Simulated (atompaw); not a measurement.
**chromium (Cr) PAW (atompaw): all-electron and pseudo phase curves**

atompaw 4.2.0.5 input, output lines left out:

```
Cr 24
GGA-PBESOL scalarrelativistic loggrid 1500 logderivrange -10 5 376
4 4 3 0 0 0
4 0 0
4 1 0
3 2 3
0 0 0
c
c
v
v
c
v
v
v
2
1.75 1.50 1.35 1.55
n
n
y
0.8
n
custom polynom2 7 10 vanderbiltortho besselshape
3 0 troulliermartins
1.50
1.75
1.35
1.75
1.75
1.25
```

The phase is arctan(r·u′/u) with u = r·R(r), unwrapped; energies in Ry, scanned from -10 to 5 Ry. A pole is an energy at which the radial function vanishes at the test radius. The pseudo phase is shifted by a multiple of π to meet the all-electron one at the reference energy, and phase errors are pseudo minus all-electron; the curves can meet again beyond the range given. Levels narrower than the energy grid can be missing from the lists of poles.

| channel | radius (bohr) | reference energy (Ry) | poles, all-electron | poles, pseudo | unbroken range about the reference energy with phases within 0.05 rad | phase error 1 Ry above the reference energy (rad) |
| --- | --- | --- | --- | --- | --- | --- |
| s | 1.76 | -2.11 | -7.95 | -7.95 | the whole range | -0.004 |
| p | 1.76 | -1.64 | -5.68 | -5.68, 4.23 | below 0.0 | -0.008 |
| d | 1.76 | -2.87 | -2.10 | -2.09 | below 2.3 | +0.003 |

Phases in the s channel:

```json
{"E (Ry)": "-10.00", "all-electron": "1.273", "pseudo": "1.272"}
{"E (Ry)": "-9.52", "all-electron": "1.221", "pseudo": "1.219"}
{"E (Ry)": "-9.04", "all-electron": "1.087", "pseudo": "1.084"}
{"E (Ry)": "-8.56", "all-electron": "-0.002", "pseudo": "-0.008"}
{"E (Ry)": "-8.08", "all-electron": "-1.501", "pseudo": "-1.501"}
{"E (Ry)": "-7.60", "all-electron": "-1.665", "pseudo": "-1.665"}
{"E (Ry)": "-7.12", "all-electron": "-1.727", "pseudo": "-1.728"}
{"E (Ry)": "-6.64", "all-electron": "-1.765", "pseudo": "-1.766"}
{"E (Ry)": "-6.16", "all-electron": "-1.795", "pseudo": "-1.796"}
{"E (Ry)": "-5.68", "all-electron": "-1.823", "pseudo": "-1.824"}
{"E (Ry)": "-5.20", "all-electron": "-1.851", "pseudo": "-1.852"}
{"E (Ry)": "-4.72", "all-electron": "-1.881", "pseudo": "-1.883"}
{"E (Ry)": "-4.24", "all-electron": "-1.917", "pseudo": "-1.918"}
{"E (Ry)": "-3.76", "all-electron": "-1.959", "pseudo": "-1.960"}
{"E (Ry)": "-3.28", "all-electron": "-2.013", "pseudo": "-2.014"}
{"E (Ry)": "-2.80", "all-electron": "-2.084", "pseudo": "-2.085"}
{"E (Ry)": "-2.32", "all-electron": "-2.184", "pseudo": "-2.184"}
{"E (Ry)": "-1.84", "all-electron": "-2.330", "pseudo": "-2.330"}
{"E (Ry)": "-1.36", "all-electron": "-2.556", "pseudo": "-2.558"}
{"E (Ry)": "-0.88", "all-electron": "-2.904", "pseudo": "-2.912"}
{"E (Ry)": "-0.40", "all-electron": "-3.354", "pseudo": "-3.372"}
{"E (Ry)": "0.08", "all-electron": "-3.765", "pseudo": "-3.790"}
{"E (Ry)": "0.56", "all-electron": "-4.049", "pseudo": "-4.076"}
{"E (Ry)": "1.04", "all-electron": "-4.231", "pseudo": "-4.258"}
{"E (Ry)": "1.52", "all-electron": "-4.351", "pseudo": "-4.378"}
{"E (Ry)": "2.00", "all-electron": "-4.434", "pseudo": "-4.462"}
{"E (Ry)": "2.48", "all-electron": "-4.495", "pseudo": "-4.524"}
{"E (Ry)": "2.96", "all-electron": "-4.542", "pseudo": "-4.573"}
{"E (Ry)": "3.44", "all-electron": "-4.579", "pseudo": "-4.612"}
{"E (Ry)": "3.92", "all-electron": "-4.610", "pseudo": "-4.646"}
{"E (Ry)": "4.40", "all-electron": "-4.635", "pseudo": "-4.677"}
{"E (Ry)": "4.88", "all-electron": "-4.657", "pseudo": "-4.705"}
```

The atompaw run behind this took 1.9 s of wall time on one thread (processor not recorded).
